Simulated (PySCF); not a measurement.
**A series of derivatives of C=C1CC1O[SiH2]F**

Parent skeleton `[CH2:1]=[C:2]1[CH2:3][CH:4]1[O:5][SiH2:6][F:7]`; one hydrogen on atom 3 is replaced by X. Hydrogens on one atom are averaged.

A single conformation, no solvent model, no relativistic terms. GIAO PBE0/pcSseg-1 shieldings; structure optimised with GFN2-xTB; PySCF 2.14.0 with density-fitted response routines.

References, each an isolated molecule treated in the same way: ¹³C (186.93 ppm) and ²⁹Si (349.16 ppm) and ¹H (31.72 ppm) against TMS; H2O for ¹⁷O (336.08 ppm); ¹⁹F (170.95 ppm) vs CFCl3.

Known members:
```csv
X,C1,C2,C3,C4,O5,Si6,F7,H(C1),H(C3)
allyl,114.4,147.8,26.5,56.6,80.0,-28.2,-166.2,6.09,1.73
OC2H5,121.5,144.7,55.4,51.5,36.7,-42.3,-161.2,6.32,3.33
OCHO,124.6,141.4,57.5,57.4,78.1,-21.6,-169.6,6.59,4.47
propynyl,116.2,142.8,17.7,56.8,46.1,-37.8,-169.5,6.19,2.23
CH2F,116.4,145.4,27.4,53.5,65.6,-30.8,-163.9,6.25,2.04
```

Four more derivatives gave (δ, ppm):
```csv
compound,C1,C2,C3,C4,O5,Si6,F7,H(C1),H(C3)
1,118.2,143.1,33.8,59.1,42.4,-40.1,-165.3,6.25,2.20
2,116.7,145.6,34.6,57.1,45.9,-35.7,-174.1,6.18,2.34
3,117.6,140.9,17.2,57.6,48.2,-36.4,-171.0,6.28,2.24
4,118.3,141.0,34.4,57.3,76.8,-31.3,-163.8,6.19,2.20
```

Problem. Their substituents are CH2OH, ethynyl, isopropenyl, vinyl. Which is which?

Solution. 1: X = isopropenyl (C=C(C)[C@@H]1C(=C)[C@@H]1O[SiH2]F); 2: X = vinyl (C=C[C@@H]1C(=C)[C@@H]1O[SiH2]F); 3: X = ethynyl (C#C[C@@H]1C(=C)[C@@H]1O[SiH2]F); 4: X = CH2OH (C=C1[C@@H](CO)[C@@H]1O[SiH2]F).

Unscaled 19F shifts against computed CFCl3 carry errors that often reach 10 to 50 ppm. Experimental scales use liquid or dissolved standards, which lie at an offset from isolated H2O (liquid H2O: subtract about 36 ppm).

Run times: 9 timed runs behind this (PBE0/pcSseg-1 NMR shielding; inputs of 16 to 21 atoms) took 66 s to 1.9 min of wall time each (median 81 s), on one thread of Arm Neoverse N1. The hosts were shared, so the times are rough.
